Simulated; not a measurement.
`B[Si](O)(F)OC` + `C[NH][SnH2][OH]` → `C[N](C)[SnH2][OH]` + `B[Si](O)(O)F`  (substitution at a C–O bond)

Isolated molecules relaxed with PBE0-D4/def2-TZVP; ΔE leaves out vibrations. CCSD(T)/CBS adds triple-zeta CCSD(T) − MP2 to the extrapolated MP2 energy (def2 sets, frozen cores). DFT in def2-TZVPP. B3LYP here is the variant with VWN-RPA as its local correlation; programs differ in this. Elements past krypton have def2 core potentials. For Sn outer-core shells are correlated without core-valence functions, which leaves a few kJ/mol of doubt a bond. One conformer a species, not always the lowest.

```json
{"level": "PBE-D4", "ΔE (kJ/mol)": "-25.6", "difference from CCSD(T)/CBS": "2.7"}
{"level": "r2SCAN-D4", "ΔE (kJ/mol)": "-24.9", "difference from CCSD(T)/CBS": "3.4"}
{"level": "PBE0-D4", "ΔE (kJ/mol)": "-25.9", "difference from CCSD(T)/CBS": "2.4"}
{"level": "B3LYP-D4", "ΔE (kJ/mol)": "-21.2", "difference from CCSD(T)/CBS": "7.1"}
{"level": "ωB97X-V", "ΔE (kJ/mol)": "-22.0", "difference from CCSD(T)/CBS": "6.3"}
{"level": "ωB97M-V", "ΔE (kJ/mol)": "-23.7", "difference from CCSD(T)/CBS": "4.6"}
{"level": "B2PLYP", "ΔE (kJ/mol)": "-22.1", "difference from CCSD(T)/CBS": "6.2"}
{"level": "PBE", "ΔE (kJ/mol)": "-23.4", "difference from CCSD(T)/CBS": "4.9"}
{"level": "r2SCAN", "ΔE (kJ/mol)": "-24.5", "difference from CCSD(T)/CBS": "3.8"}
{"level": "PBE0", "ΔE (kJ/mol)": "-24.1", "difference from CCSD(T)/CBS": "4.2"}
{"level": "B3LYP", "ΔE (kJ/mol)": "-17.6", "difference from CCSD(T)/CBS": "10.7"}
{"level": "HF/def2-TZVPP", "ΔE (kJ/mol)": "-12.1", "difference from CCSD(T)/CBS": "16.2"}
{"level": "MP2/def2-TZVPP", "ΔE (kJ/mol)": "-31.9", "difference from CCSD(T)/CBS": "-3.6"}
{"level": "SCS-MP2/def2-TZVPP", "ΔE (kJ/mol)": "-26.3", "difference from CCSD(T)/CBS": "2.0"}
{"level": "CCSD/def2-TZVPP", "ΔE (kJ/mol)": "-24.9", "difference from CCSD(T)/CBS": "3.4"}
{"level": "CCSD(T)/def2-TZVPP", "ΔE (kJ/mol)": "-26.6", "difference from CCSD(T)/CBS": "1.7"}
{"level": "HF/def2-QZVPP", "ΔE (kJ/mol)": "-11.8", "difference from CCSD(T)/CBS": "16.5"}
{"level": "MP2/def2-QZVPP", "ΔE (kJ/mol)": "-32.9", "difference from CCSD(T)/CBS": "-4.6"}
{"level": "SCS-MP2/def2-QZVPP", "ΔE (kJ/mol)": "-27.2", "difference from CCSD(T)/CBS": "1.1"}
{"level": "HF/CBS(def2)", "ΔE (kJ/mol)": "-11.8", "difference from CCSD(T)/CBS": "16.5"}
{"level": "MP2/CBS(def2)", "ΔE (kJ/mol)": "-33.7", "difference from CCSD(T)/CBS": "-5.4"}
{"level": "CCSD/CBS(def2)", "ΔE (kJ/mol)": "-26.6", "difference from CCSD(T)/CBS": "1.7"}
{"level": "CCSD(T)/CBS", "ΔE (kJ/mol)": "-28.3", "difference from CCSD(T)/CBS": "0"}
```

Largest T1 diagnostic among the species: 0.013.

In def2-TZVPP, CCSD(T) changes the Hartree–Fock value by −14.6 kJ/mol (the triples alone add −1.7 kJ/mol) and MP2 changes it by −19.9 kJ/mol. The D4 term adds −3.6 kJ/mol with B3LYP and −1.8 kJ/mol with PBE0; it sums over pairs of atoms, weighted by their polarisabilities, and B3LYP, whose exchange is more repulsive, gets the larger term.

CCSD(T)/CBS has its own doubt, a few kJ/mol and more with outer-core shells, so smaller differences from it don't rank the levels.

Wall times of runs on species here (9 to 14 atoms): PBE-D4/def2-TZVPP single point (4 runs), 1.8 to 3.2 s each on 2 to 4 threads, plus one NVIDIA H100 GPU for one of the runs; B3LYP-D4/def2-TZVPP single point (4 runs), 2.4 to 5.5 s each on 2 to 4 threads, plus one NVIDIA H100 GPU for one of the runs; wB97X-V/def2-TZVPP single point (4 runs), 2.2 to 9 s each on 2 to 4 threads, plus one NVIDIA H100 GPU for one of the runs; B97M-V/def2-TZVPP single point, 12 s on 2 threads; PBE0-D4/def2-TZVP relaxation (4 runs), 16 s to 2.7 min each on 2 to 4 threads, plus one NVIDIA H100 GPU for one of the runs; CCSD(T)/def2-TZVPP single point (4 runs), 4.5 s to 5.5 min each on 2 to 4 threads, plus one NVIDIA H100 GPU for one of the runs. They ran on various AMD EPYC and Arm Neoverse processors. The hosts and some GPUs were shared, and the program was a development build.
